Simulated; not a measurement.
These are CAM-B3LYP-D3(BJ)/def2-SVP // PBE0-D3(BJ)/def2-SVP in values and carry that method's errors. Gas-phase values, no solvent. One relaxed conformer stands for a flexible species; it need not be the lowest.

Reference species: adamantane-like cage (HGe)3(trifluoromethylGe)O6 (neutral, multiplicity 1).

* **HOMO**: -10.55 eV
* **HOMO–LUMO gap**: 11.15 eV
* **LUMO**: 0.60 eV

After one change: the HOMO goes up by 0.62 eV; the HOMO–LUMO gap drops by 0.12 eV; the LUMO increases by 0.50 eV.

Question: Which change was made? The new species is one of these.
(A) adamantane-like cage (HGe)3(n-butylGe)O6
(B) adamantane-like cage (HGe)3(vinylGe)O6
(C) adamantane-like cage (HGe)3(2,2,2-trifluoroethylGe)O6
(D) adamantane-like cage (HGe)3(benzylGe)O6

Answer: A, adamantane-like cage (HGe)3(n-butylGe)O6
